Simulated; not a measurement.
```yaml
crystal:
  periodic: [false, false, false]
  atoms:
    - {symbol: C, position_ang: [-1.832442, 0.410392, -0.471057]}
    - {symbol: Mo, position_ang: [0.242662, 0.090078, -0.258747]}
    - {symbol: C, position_ang: [0.824999, -0.804599, 1.561756]}
    - {symbol: N, position_ang: [0.732760, -0.967127, -1.531006]}
    - {symbol: N, position_ang: [1.012264, 1.631983, -0.342749]}
    - {symbol: H, position_ang: [-2.164852, 1.064000, 0.342727]}
    - {symbol: H, position_ang: [-2.105104, 0.874320, -1.420311]}
    - {symbol: H, position_ang: [-2.339606, -0.557916, -0.399663]}
    - {symbol: H, position_ang: [0.498253, -0.156952, 2.382659]}
    - {symbol: H, position_ang: [1.902593, -0.953443, 1.647191]}
    - {symbol: H, position_ang: [0.332422, -1.779791, 1.640261]}
    - {symbol: H, position_ang: [1.271467, -1.177208, -2.360550]}
    - {symbol: H, position_ang: [1.644983, 2.291265, -0.775814]}
basis:
  gaussian: {orbitals: def2-TZVPD, final_grid: {core_spheres: 20, valence_spheres: 16, degree: 47}}
hamiltonian: {xc: {name: PBE-QIDH}}
output: {forces: true}
```

```sh
$ dft run in.yaml --threads 4 --pin off --events-out ev --progress --plain --max-ram 11315MiB
```

It prints (some lines left out):

```
Functional definition: PBE-QIDH
  name "PBE-QIDH"
  cite "Brémond, Sancho-García, Pérez-Jiménez & Adamo, J. Chem. Phys. 141, 031101 (2014) doi:10.1063/1.4890314"
  cite "Perdew, Burke & Ernzerhof, Phys. Rev. Lett. 77, 3865 (1996) doi:10.1103/PhysRevLett.77.3865"
  parameter a = 3^(-1/3)
  parameter c = 1/3
  exchange = (1 - a)*pbe_x + a*exact_x
  correlation = (1 - c)*pbe_c + c*(mp2_os + mp2_ss)
1913 factors; integrals over basis functions are off by at most 1.1e-3 eV
mean field evaluation 1: about -7008.0722 eV, gradient 7.9e1 eV
mean field evaluation 2: about -7008.1514 eV, gradient 7.9e1 eV
mean field evaluation 4: about -7018.3166 eV, gradient 2.6e1 eV
mean field evaluation 8: about -7019.7993 eV, gradient 6.4e-1 eV
mean field evaluation 16: about -7019.8011 eV, gradient 2.2e-3 eV
mean field -7019.80111360 eV, -257.9729327325 hartree, gradient 7.1e-6 eV, S^2 0.000000; 0 other end points of the search recorded, 0 dependent functions left out
4 core orbitals not correlated: weight in the atoms' cores, before any rotation towards them, 1.000 or more for the frozen orbitals, at most 0.000 for the correlated occupied ones
reference -7019.80113298 eV, -257.9729334449 hartree; 20, 20 occupied and 236, 236 virtual orbitals, 1913 factors
second order -41.23945629 eV of doubles, -0.00000000 eV of singles
the calculation of the forces begins
Total energy: -7033.54761841 eV, -258.4781074667 hartree
Atom 0 at    -1.832442     0.410392    -0.471057 Å, force    -0.108463     0.039146    -0.060505 eV/Å
Atom 1 at     0.242662     0.090078    -0.258747 Å, force    -0.421809    -0.164046     0.457112 eV/Å
Atom 2 at     0.824999    -0.804599     1.561756 Å, force     0.083589    -0.047032     0.087608 eV/Å
Atom 3 at     0.732760    -0.967127    -1.531006 Å, force     0.175843    -0.189628    -0.344464 eV/Å
Atom 4 at     1.012264     1.631983    -0.342749 Å, force     0.234552     0.347414    -0.100374 eV/Å
Atom 5 at    -2.164852     1.064000     0.342727 Å, force     0.038724    -0.071031    -0.080828 eV/Å
Atom 6 at    -2.105104     0.874320    -1.420311 Å, force     0.007948    -0.042654     0.091121 eV/Å
Atom 7 at    -2.339606    -0.557916    -0.399663 Å, force     0.057353     0.099268    -0.002982 eV/Å
Atom 8 at     0.498253    -0.156952     2.382659 Å, force     0.028858    -0.066414    -0.089211 eV/Å
Atom 9 at     1.902593    -0.953443     1.647191 Å, force    -0.100652     0.006129     0.007439 eV/Å
Atom 10 at     0.332422    -1.779791     1.640261 Å, force     0.045885     0.103929    -0.011093 eV/Å
Atom 11 at     1.271467    -1.177208    -2.360550 Å, force    -0.020318    -0.004041     0.024271 eV/Å
Atom 12 at     1.644983     2.291265    -0.775814 Å, force    -0.021510    -0.011040     0.021907 eV/Å
Dipole moment:     0.134970     0.051450    -0.145673 e Å
```

It took 17 s on 4 threads of an Intel Xeon 6975P-C on a shared host, with 1.1 GiB of host memory at the peak.
